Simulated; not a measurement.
Er+, configuration [Xe] 4f12 6s1. All-electron calculation, scalar-relativistic Kohn-Sham, LDA (Slater exchange, Perdew-Wang correlation), spin-unpolarised, spherical densities, point nucleus. Program: a radial shooting solver on a logarithmic mesh with Libxc functionals.

Radial electron density D(r) = 4 pi r^2 rho(r):

```
   r/bohr * D(r) (the largest magnitude, 118, reaches the edge; | marks zero)
 0.002507 |         *
 0.003425 |              *
 0.004642 |                     *
 0.006291 |                            *
 0.008595 |                                    *
  0.01165 |                                         *
  0.01579 |                                         *
   0.0214 |                                      *
  0.02923 |                                     *
  0.03961 |                                            *
  0.05369 |                                                      *
  0.07335 |                                                      *
   0.0994 |                                            *
   0.1347 |                                             *
    0.184 |                                                  *
   0.2494 |                                  *
    0.338 |                      *
   0.4618 |                           *
   0.6259 |                    *
   0.8483 |          *
    1.159 |     *
    1.571 |  *
    2.129 |*
    2.908 *
    3.941 *
    5.341 *
    7.297 *
    9.889 *
```

D(r) has 4 maxima, at r = 0.0140, 0.0630, 0.175, 0.477 bohr, and minima at 0.0268, 0.114, 0.338 bohr, inside which lie 1.92, 11.08, 29.61 electrons.

The run behind this took 0.23 s on one thread (processor not recorded).
